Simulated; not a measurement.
`BB[SiH2]F` + `CC(O)[SeH]` → `B[Se]C(C)O` + `B[SiH2]F`  (cleavage of the B–B bond)

Calculated with an electronic-structure code (gas phase, PBE0-D4/def2-TZVP geometries, no zero-point term in ΔE). CCSD(T)/CBS adds triple-zeta CCSD(T) − MP2 to the extrapolated MP2 energy (def2 sets, frozen cores). Functionals use def2-TZVPP. B3LYP here is the variant with VWN-RPA as its local correlation; programs differ in this. For Se outer-core shells are correlated without core-valence functions, which leaves a few kJ/mol of doubt a bond. Scalar relativity is left out up to krypton. One conformer a species, not always the lowest.

| level | ΔE (kJ/mol) |
| --- | --- |
| PBE0-D4 | -88.1 |
| B3LYP-D4 | -88.3 |
| ωB97M-V | -88.4 |
| PBE | -85.7 |
| SCS-MP2/def2-TZVPP | -103.5 |
| CCSD/def2-TZVPP | -94.9 |
| HF/def2-QZVPP | -88.7 |
| CCSD/CBS(def2) | -94.2 |

(1) What does CCSD(T)/CBS give? (Estimate.)

Largest T1 diagnostic among the species: 0.014.

## Answers

(1) Computed: -98.0 kJ/mol. The listed levels differ from it by 9.9, 9.7, 9.6, 12.3, -5.5, 3.1, 9.3, 3.8 kJ/mol.

In def2-TZVPP, CCSD(T) changes the Hartree–Fock value by −8.8 kJ/mol (the triples alone add −3.7 kJ/mol) and MP2 changes it by −17.1 kJ/mol.

CCSD(T)/CBS has its own doubt, a few kJ/mol and more with outer-core shells, so smaller differences from it don't rank the levels.

Wall times of runs on species here (7 to 12 atoms): PBE0-D4/def2-TZVPP single point (4 runs), 1.1 to 3.7 s each; CCSD(T)/def2-TZVPP single point (4 runs), 11 s to 5.7 min each. They ran on 2 to 4 threads of various Arm Neoverse and Intel Xeon processors. The hosts were shared with other jobs. The program was a development build.
